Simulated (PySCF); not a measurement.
A PySCF script (with the pyscf-properties extension) for the NMR shieldings of `F/C=[CH]\[GaH][F]`, C$_{2}$H$_{3}$F$_{2}$Ga, on a GFN2-xTB geometry:

```python
import basis_set_exchange as bse
import numpy as np
from pyscf import gto, dft
from pyscf.prop import nmr

atoms = """
F     0.673498    1.469117    0.247332
C     1.301851    0.261432    0.018624
C     0.511935   -0.765335   -0.222705
Ga   -1.357034   -0.010851   -0.065770
F    -2.371566   -0.632884    1.210614
H     2.377498    0.357727    0.076472
H     0.933503   -1.743632   -0.397739
H    -2.060627    1.073840   -0.891393
"""
names = dict.fromkeys(["F", "C", "Ga", "H"], "pcSseg-1")
basis = {el: gto.basis.parse(bse.get_basis(n, elements=[el], fmt="nwchem")) for el, n in names.items()}
mol = gto.M(atom=atoms, basis=basis, charge=0, verbose=0)
mf = dft.RKS(mol, xc="PBE0")
mf.grids.level = 2
mf.grids.alignment = dft.numint.BLKSIZE   # the property module wants whole blocks of grid points
mf.conv_tol = 1e-9
mf.kernel()

calc = nmr.RKS(mf)   # GIAO
C = mf.mo_coeff
Co = C[:, mf.mo_occ > 0]
resp = mf.gen_response(singlet=True, hermi=2)
def vind(x):   # induced exchange potential for any number of trial vectors
    d = np.einsum("pi,xij,qj->xpq", C, 2 * x.reshape(-1, C.shape[1], Co.shape[1]), Co, optimize=True)
    return np.einsum("xpq,pi,qj->xij", resp(d - d.transpose(0, 2, 1)), C, Co, optimize=True).ravel()
mo1, _ = nmr.rhf.solve_mo1(calc, with_cphf=vind)
sigma = calc.kernel(mo1)
for i, s in enumerate(sigma):   # ppm
    w = np.linalg.eigvalsh((s + s.T) / 2)
    print("%2d %-2s iso %8.1f  s11 %8.1f  s22 %8.1f  s33 %8.1f" % (i, mol.atom_pure_symbol(i), w.mean(), *w))
```

Problem. What are the results?

Solution. 
```
 0 F  iso    263.1  s11    165.1  s22    268.2  s33    355.8
 1 C  iso     15.5  s11   -104.1  s22     64.0  s33     86.7
 2 C  iso     65.0  s11    -49.3  s22     95.7  s33    148.6
 3 Ga iso   1409.1  s11   1264.9  s22   1283.4  s33   1679.1
 4 F  iso    292.4  s11    133.0  s22    319.8  s33    424.3
 5 H  iso     24.2  s11     21.8  s22     23.2  s33     27.5
 6 H  iso     25.7  s11     25.0  s22     25.7  s33     26.5
 7 H  iso     25.8  s11     19.4  s22     20.8  s33     37.3
```

These numbers come from an equivalent density-fitted implementation of the same equations, which agrees with the script to about 0.01 ppm for H and up to a few tenths of a ppm for heavy atoms, so last digits may differ.

Relativistic effects, spin–orbit coupling among them, are left out; they matter for Ga and for the light atoms bonded to it.

Size and cost of the density-fitted run: 124 basis functions, 6.4 s wall time on 1 thread of an AMD EPYC 9B45, shared host; peak memory 0.56 GiB.
